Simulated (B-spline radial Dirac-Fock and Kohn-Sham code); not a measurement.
## Binding energies of Es⁺ at several levels of theory

System: einsteinium as Es⁺, [Rn] 5f11 7p1 (an excited configuration).

The density-functional columns are spherical, spin-unpolarised Dirac-Kohn-Sham results without Breit or QED terms: −ε is minus the orbital energy of the initial state and ΔSCF the difference of two total energies. The reference in the last column comes from Dirac-Fock energy differences between relaxed states, corrected for Breit and QED terms. All numbers are from a radial finite-basis atomic code, in eV; a selection of levels is shown. The Kohn-Sham columns are given as differences from the reference. For the 1s level of heavy atoms much of the gap between ΔSCF and the reference is the Breit and QED part, -956.0 eV here; for other levels the error of the functional can be larger.

```tsv
level	PBE −ε − DF	PBE ΔSCF − DF	Dirac-Fock
K	+189.4	+1064.8	138405.9
L1	-164.8	+2.8	26805.4
L2	-83.8	+140.1	25877.6
L3	-151.3	+12.3	20396.0
M1	-117.6	-68.8	7001.8
M2	-91.6	-37.7	6579.9
M3	-97.2	-53.1	5282.5
M4	-72.2	-17.9	4632.3
M5	-76.2	-25.0	4383.9
N1	-70.5	-50.2	1901.8
N2	-59.6	-39.1	1706.7
N3	-58.2	-40.3	1353.2
N4	-43.2	-24.9	1046.4
N5	-43.0	-25.3	983.3
O1	-27.7	-18.0	452.1
O2	-22.1	-12.6	370.7
O3	-23.4	-14.7	281.7
O4	-13.4	-5.3	160.6
O5	-13.4	-5.4	147.2
O6,7	-3.4	+3.3	16.10
P1	-8.8	-2.4	74.76
P2	-5.0	+1.0	48.64
P3	-4.3	+1.1	34.12
Q2,3	-1.5	+0.5	7.65
```

Values without a named source are computed, but for edge energies of neutral atoms, which are taken from tables.
